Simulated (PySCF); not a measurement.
# 33S chemical shifts

- PBE0/pcSseg-1 with gauge-including orbitals
- coordinates at the GFN2-xTB level
- run in PySCF 2.14
- one averaged value for each set of equivalent atoms, relativity neglected, isolated molecule, one computed conformer

Shieldings were converted by a linear fit to measured shifts: 33S (scatter 33.3 ppm rms vs sulfate, solution or neat liquid). A few per cent of atoms miss by over 2 rms, more outside the fitted compound classes.

Task: Give the 33S shifts of `C[S@@](=O)c1ccncc1`, `C[Si@@H](O[SiH3])c1cccs1`.

Result: 
| compound | environment | δ (ppm) |
| --- | --- | --- |
| C[S@@](=O)c1ccncc1 | sulfoxide sulfur | -25 |
| C[Si@@H](O[SiH3])c1cccs1 | aromatic ring sulfur | -81 |

Task: Order these by 33S shift, lowest first.
A. [SiH3]O[SiH2]Cc1cccs1
B. C#Cc1cccc(S(=O)(=O)Cl)c1
C. COc1nnsc1OC
D. CSc1cc(O)ccn1

Result: D (-272 ppm, sulfide sulfur), A (-89 ppm, aromatic ring sulfur), B (-10 ppm, sulfonyl sulfur), C (146 ppm, aromatic ring sulfur).

Timing: 6 timed runs behind this (PBE0/pcSseg-1 NMR shielding; inputs of 15 to 19 atoms) took 30 s to 3 min of wall time each (median 50 s), on one thread of Arm Neoverse V1 or Arm Neoverse V2 (where recorded). Some hosts were shared with other jobs, which can slow a run.
